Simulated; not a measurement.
Series CoX2: BHLYP-D4/def2-TZVP single points on relaxed structures, gas phase. HOMO and LUMO are taken over both spins. Binding counts from free atoms in the multiplicity of their measured ground term, without zero-point energy. Names give formal oxidation states. The structures are stationary points that may keep the symmetry of their start. Remarks come from the PBE and PBE0 runs and from stability tests at other levels; not every state was tested.

```json
{"species": "CoF2", "atoms": "3", "state": "quartet", "geometry": "r2SCAN-D4/def2-TZVP", "HOMO (eV)": "-11.42", "LUMO (eV)": "-2.65", "gap (eV)": "8.76", "binding per atom (eV)": "3.10", "lowest of the spins relaxed": "–", "point group (within 0.1 Å)": "D∞h", "remarks": "spin-contaminated (⟨S²⟩ up to 1.75) (doublet)"}
{"species": "CoCl2", "atoms": "3", "state": "quartet", "geometry": "PBE0-D4/def2-TZVP", "HOMO (eV)": "-10.39", "LUMO (eV)": "-1.60", "gap (eV)": "8.79", "binding per atom (eV)": "2.61", "lowest of the spins relaxed": "–", "point group (within 0.1 Å)": "D∞h", "remarks": "spin-contaminated (⟨S²⟩ up to 1.76) (doublet)"}
{"species": "CoBr2", "atoms": "3", "state": "quartet", "geometry": "PBE0-D4/def2-TZVP", "HOMO (eV)": "-9.68", "LUMO (eV)": "-1.75", "gap (eV)": "7.93", "binding per atom (eV)": "2.35", "lowest of the spins relaxed": "–", "point group (within 0.1 Å)": "D∞h", "remarks": "spin-contaminated (⟨S²⟩ up to 1.76) (doublet)"}
{"species": "Co(SH)2 (CoH2S2)", "atoms": "5", "state": "quartet", "geometry": "r2SCAN-D4/def2-TZVP", "HOMO (eV)": "-8.21", "LUMO (eV)": "-2.08", "gap (eV)": "6.13", "binding per atom (eV)": "2.67", "lowest of the spins relaxed": "–", "point group (within 0.1 Å)": "C2h", "remarks": "spin-contaminated (⟨S²⟩ up to 1.76) (doublet)"}
{"species": "Co(NH2)2 (CoN2H4)", "atoms": "7", "state": "quartet", "geometry": "PBE0-D4/def2-TZVP", "HOMO (eV)": "-7.28", "LUMO (eV)": "-1.10", "gap (eV)": "6.18", "binding per atom (eV)": "3.06", "lowest of the spins relaxed": "–", "point group (within 0.1 Å)": "D2h", "remarks": "spin-contaminated (⟨S²⟩ up to 1.45) (doublet)"}
{"species": "CoMe2 (C2H6Co)", "atoms": "9", "state": "quartet", "geometry": "PBE0-D4/def2-TZVP", "HOMO (eV)": "-7.41", "LUMO (eV)": "-1.22", "gap (eV)": "6.19", "binding per atom (eV)": "3.41", "lowest of the spins relaxed": "quartet, of doublet/quartet", "point group (within 0.1 Å)": "C2v", "remarks": "doublet lower at PBE"}
{"species": "Co(OMe)2 (C2H6CoO2)", "atoms": "11", "state": "quartet", "geometry": "r2SCAN-D4/def2-SVP", "HOMO (eV)": "-8.71", "LUMO (eV)": "0.22", "gap (eV)": "8.93", "binding per atom (eV)": "3.63", "lowest of the spins relaxed": "–", "point group (within 0.1 Å)": "–", "remarks": "spin-contaminated (⟨S²⟩ up to 1.56) (doublet)"}
```

The gap (eV) runs from 6.13 (Co(SH)2) to 8.93 (Co(OMe)2).

Wall-clock times, where recorded: BHLYP-D4/def2-TZVP single point (9 runs, 3 to 11 atoms), 5 to 83 s each on 2 to 4 threads; PBE0-D4/def2-TZVP single point (7 runs, 3 to 11 atoms), 7 to 94 s each on 2 to 4 threads; r2SCAN-D4/def2-SVP relaxation (11 atoms), 31 s on 4 threads; PBE0-D4/def2-TZVP relaxation (4 runs, 3 to 9 atoms), 10 to 77 s each on 2 to 4 threads; r2SCAN-D4/def2-TZVP relaxation (2 runs, 3 to 5 atoms), 2.1 to 3.3 min each on 4 threads. They ran on various AMD EPYC, Arm Neoverse and Intel Xeon processors. Launch command of the longest: `dft run in.yaml --threads 4 --pin off --events-out ev --progress --plain --max-ram 3916MiB`. Each time covers all that its run computed. The hosts were shared, so the times are rough. The program was a development build.
